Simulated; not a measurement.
`O=CO[SiH2]CO` + arsine → `OC[SiH2][AsH2]` + `O=CO`  (ligand exchange at the Si–O bond)

Calculated with an electronic-structure code (gas phase, PBE0-D4/def2-TZVP geometries, no zero-point term in ΔE). CCSD(T)/CBS adds triple-zeta CCSD(T) − MP2 to the extrapolated MP2 energy (def2 sets, frozen cores). This one scheme is used for every species. DFT in def2-TZVPP. B3LYP here is the variant with VWN-RPA as its local correlation; programs differ in this. For As outer-core shells are correlated without core-valence functions, which leaves a few kJ/mol of doubt a bond. Scalar relativity is left out up to krypton. One conformer a species, not always the lowest.

(1) Is it downhill or uphill in electronic energy at CCSD(T)/CBS, and by how much? (Best estimate.)

(2) What do these levels give: B3LYP-D4, B2PLYP, PBE, r2SCAN, PBE0, B3LYP, CCSD/def2-TZVPP, CCSD(T)/def2-TZVPP, HF/def2-QZVPP, MP2/def2-QZVPP, SCS-MP2/def2-QZVPP, MP2/CBS(def2)? (Estimate.)

Largest T1 diagnostic among the species: 0.016.

Answers

(1) The calculation gave: Uphill: ΔE = +12.7 kcal/mol.

(2) The program gave: B3LYP-D4 12.9, B2PLYP 13.5, PBE 8.4, r2SCAN 11.7, PBE0 9.5, B3LYP 13.2, CCSD/def2-TZVPP 13.7, CCSD(T)/def2-TZVPP 13.1, HF/def2-QZVPP 17.8, MP2/def2-QZVPP 12.6, SCS-MP2/def2-QZVPP 14.1, MP2/CBS(def2) 12.3 kcal/mol.

From PBE to PBE0 (25 % exact exchange), in def2-TZVPP and without D4, ΔE moves by +1.1 kcal/mol. In def2-TZVPP, CCSD(T) changes the Hartree–Fock value by −4.2 kcal/mol (the triples alone add −0.6 kcal/mol) and MP2 changes it by −4.7 kcal/mol.

Wall-clock times of runs on species here (4 to 12 atoms): PBE0-D4/def2-TZVPP single point (4 runs), 0.35 to 3.5 s each on 2 to 4 threads; PBE0-D4/def2-TZVP relaxation (4 runs), 1.4 to 48 s each on 2 to 4 threads; PBE0-D4/def2-TZVP vibrational analysis (3 runs), 4.7 s to 2.7 min each on 2 to 4 threads; CCSD(T)/def2-QZVPP single point (2 runs), 2.5 to 8 min each on 2 threads. They ran on AMD EPYC or Arm Neoverse V2 (where recorded). Some hosts were shared, and the program was a development build.
